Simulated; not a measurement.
Input (RI-MP2/cc-pVQZ):
A basis named .json is the Basis Set Exchange file of that set.

Input:
```yaml
crystal:
  periodic: [false, false, false]
  atoms:
    - {symbol: C, position_ang: [1.18898224, 0.04873482, -0.06045649]}
    - {symbol: C, position_ang: [-0.12541174, -0.16597416, 0.29832652]}
    - {symbol: O, position_ang: [-1.20025295, 0.14350768, -0.28877278]}
    - {symbol: H, position_ang: [1.44701343, 0.56072454, -0.98375574]}
    - {symbol: H, position_ang: [1.99179655, -0.29557750, 0.58346003]}
    - {symbol: H, position_ang: [-0.21820940, -0.70977238, 1.28325774]}
basis:
  gaussian:
    orbitals: cc-pVQZ
    fitting: {mean_field: def2-universal-jkfit, correlation: cc-pVQZ-RIFIT.json}
total_charge: -1
magnetization: {spin_polarized: false}
correlation: {method: mp2, electrons: outside_noble_gas}
```

End of the output:

```
integrals: 0.20 GiB planned
281 factors; integrals over basis functions are off by at most 4.2e0 eV
mean field: 0.50 GiB planned
mean field evaluation 1: about -4144.5531 eV, gradient 2.5e1 eV
mean field evaluation 2: about -4145.9187 eV, gradient 1.2e1 eV
mean field evaluation 4: about -4146.2220 eV, gradient 8.8e-1 eV
mean field evaluation 8: about -4146.2246 eV, gradient 2.3e-6 eV
mean field -4146.22460638 eV, -152.3709438724 hartree, gradient 2.3e-6 eV, S^2 0.000000; 0 other end points of the search recorded, 0 dependent functions left out
3 core orbitals not correlated
561 factors; their error is unknown
reference -4146.22460638 eV, -152.3709438724 hartree; 9, 9 occupied and 243, 243 virtual orbitals, 561 factors
second order -16.95815619 eV of doubles, -0.00000000 eV of singles
Total energy: -4163.18276257 eV, -152.9941446176 hartree
```

It need not be the lowest isomer of its formula. Whether it binds its extra electron was not tested at this geometry.
